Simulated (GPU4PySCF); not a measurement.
C10H10Cl2Hf, neutral, multiplicity 1. Atoms are numbered in the order given.

```xyz
23

Hf     0.0462     0.0474     0.0296
C     -0.2898    -1.9135     1.5522
C     -1.3342    -1.9468     0.6106
C     -2.1494    -0.8030     0.8197
C     -1.6191    -0.0914     1.9189
C     -0.4612    -0.7587     2.3568
H      0.5255    -2.6169     1.6260
H     -1.4827    -2.7023    -0.1459
H     -3.0330    -0.5367     0.2586
H     -1.9959     0.8412     2.3071
H      0.2074    -0.4292     3.1373
C     -1.0362    -0.5248    -2.1440
C      0.1948    -1.2300    -2.0950
C      1.2386    -0.2801    -2.1693
C      0.6631     1.0019    -2.2141
C     -0.7469     0.8503    -2.2059
H     -2.0211    -0.9657    -2.1229
H      0.3157    -2.3019    -2.0395
H      2.2935    -0.4982    -2.1249
H      1.1961     1.9402    -2.2088
H     -1.4666     1.6549    -2.2065
Cl    -0.2447     2.3738     0.5842
Cl     2.3257    -0.2338     0.7576
```

Coordinates come from a ωB97X-D3(BJ)/def2-TZVP optimisation. The multiplicity is an assumed one; no other spin state was optimised. The isomer is the one that the SMILES or the coordinates give; other isomers of the formula were not compared. The def2 effective core potentials stand for the cores of Hf; spin–orbit coupling is left out.

Method: PBE/def2-TZVPD in GPU4PySCF.

Mulliken values depend strongly on the basis, most of all with diffuse functions as here. Atomic charges (e):

```json
[
 {"atom": "Hf1", "Mulliken": "0.95"},
 {"atom": "C2", "Mulliken": "-0.23"},
 {"atom": "C3", "Mulliken": "-0.09"},
 {"atom": "C4", "Mulliken": "-0.08"},
 {"atom": "C5", "Mulliken": "-0.47"},
 {"atom": "C6", "Mulliken": "-0.20"},
 {"atom": "H7", "Mulliken": "0.20"},
 {"atom": "H8", "Mulliken": "0.24"},
 {"atom": "H9", "Mulliken": "0.24"},
 {"atom": "H10", "Mulliken": "0.27"},
 {"atom": "H11", "Mulliken": "0.22"},
 {"atom": "C12", "Mulliken": "-0.10"},
 {"atom": "C13", "Mulliken": "-0.09"},
 {"atom": "C14", "Mulliken": "-0.47"},
 {"atom": "C15", "Mulliken": "-0.20"},
 {"atom": "C16", "Mulliken": "-0.21"},
 {"atom": "H17", "Mulliken": "0.24"},
 {"atom": "H18", "Mulliken": "0.23"},
 {"atom": "H19", "Mulliken": "0.27"},
 {"atom": "H20", "Mulliken": "0.22"},
 {"atom": "H21", "Mulliken": "0.19"},
 {"atom": "Cl22", "Mulliken": "-0.57"},
 {"atom": "Cl23", "Mulliken": "-0.57"}
]
```
